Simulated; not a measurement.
`C[C](=N)[InH2]` + `N=C=O` → `O=C=[N][InH2]` + `CC=N` at 400 K and 1 bar (ligand exchange at the In–C bond).

Isolated molecules relaxed with PBE0-D4/def2-TZVP; ΔE leaves out vibrations. CBS: MP2 limit from def2 TZ/QZ plus the TZ coupled-cluster correction, frozen cores. This one scheme is used for every species. Elements past krypton have def2 core potentials. For In outer-core shells are correlated without core-valence functions, which leaves a few kJ/mol of doubt a bond. Each species was taken in one conformer, which may not be the lowest. Close contacts that the SMILES don't draw, and that count in the energies: In···N 2.55 Å in `C[C](=N)[InH2]`.

| species | CCSD(T)/CBS energy (Eh) | H − E (kJ/mol) | S (J/(mol·K)) |
| --- | --- | --- | --- |
| `C[C](=N)[InH2]` | -324.17302 | 213.6 | 379.1 |
| `N=C=O` | -168.51995 | 72.4 | 252.4 |
| `O=C=[N][InH2]` | -358.93890 | 91.4 | 352.9 |
| `CC=N` | -133.79309 | 199.7 | 281.6 |

H − E and S are ideal-gas, rigid-rotor, harmonic terms from PBE0-D4/def2-TZVP, for one conformer and one mirror image of each species. 1 Eh = 2625.50 kJ/mol, R = 8.31446 J/(mol·K).

By hand: ΔE, ΔH, ΔS and ΔG.

ΔE = (-358.93890) + (-133.79309) − (-324.17302) − (-168.51995) = -0.03902 Eh = -102.4 kJ/mol. Δ(H − E) = 91.4 + 199.7 − 213.6 − 72.4 = 5.1, so ΔH = -97.3 kJ/mol. ΔS = 352.9 + 281.6 − 379.1 − 252.4 = 3.0 J/(mol·K). ΔG = -97.3 − 400 × (3.0)/1000 = -98.5 kJ/mol.

By hand: the equilibrium constant, and the temperature at which ΔG would vanish if ΔH and ΔS stayed fixed.

log₁₀ K = −ΔG/(RT ln 10) = 12.9. ΔH and −TΔS have one sign here, so there is no such temperature. One of them is within its doubt of zero, so this could turn.

The number of gas molecules stays the same, so ΔS is small and ΔH decides. A doubt of 5 kJ/mol in ΔE shifts log₁₀ K by 0.7 here. Other conformers and mirror images would add mixing entropy, several J/(mol·K) or more a flexible species. These are equilibria of isolated gas molecules and say nothing of rates. Largest T1 diagnostic: 0.018 (customary marks: 0.02 for closed shells, 0.045 for open ones).

Wall-clock times of runs on species here (4 to 10 atoms): PBE0-D4/def2-TZVP relaxation (4 runs), 13 s to 2.2 min each; PBE0-D4/def2-TZVP vibrational analysis (4 runs), 16 s to 3.3 min each. They ran on 2 to 4 threads of Arm Neoverse N1 or Intel Xeon 6975P-C (where recorded). Some hosts were shared, and the program was a development build.
